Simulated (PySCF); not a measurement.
Vibration and rotation of AtI

RHF-CCSD(T) constants of AtI, ¹Σ⁺ (singlet), closed shell (basis At cc-pVDZ-PP with ECP60, I cc-pVDZ-PP with ECP28; scalar-relativistic core potentials; PySCF 2.14; masses 209.9871 and 126.9045 u):

- ωe: 172.5 cm⁻¹
- ωexe: 0.445 cm⁻¹
- Be: 0.026454 cm⁻¹
- αe: 7.34e-05 cm⁻¹
- D (centrifugal): 2.49e-09 cm⁻¹
- De to At + I: 1.40 eV

(1) Give the vibrational terms G(v) and spacings up to v = 6.

(2) How well does the Morse estimate ωe²/(4ωexe) reproduce De, and what is D0?

Correlated steps freeze 8 core orbitals. Correlated levels converge slowly with the basis: in double zeta they bind strong bonds too weakly, by up to about 1 eV, and carry superposition errors of some tenths. These are scalar-relativistic numbers at best; spin–orbit coupling would shift them, the dissociation energy most. Where the molecule has an RHF reference, its open-shell atoms are computed with UHF.

Answers

(1) G(v) = ωe(v+½) − ωexe(v+½)².

```tsv
v	G(v) (cm⁻¹)	G(v) − G(v−1)	Bv (cm⁻¹)
0	86.1		0.02642
1	257.7	171.6	0.02634
2	428.5	170.7	0.02627
3	598.3	169.8	0.02620
4	767.2	168.9	0.02612
5	935.3	168.1	0.02605
6	1102.4	167.2	0.02598
```

(2) It gives 2.07 eV, 148 % of the computed De. D0 = De − G(0) = 1.40 − 0.01 = 1.39 eV.
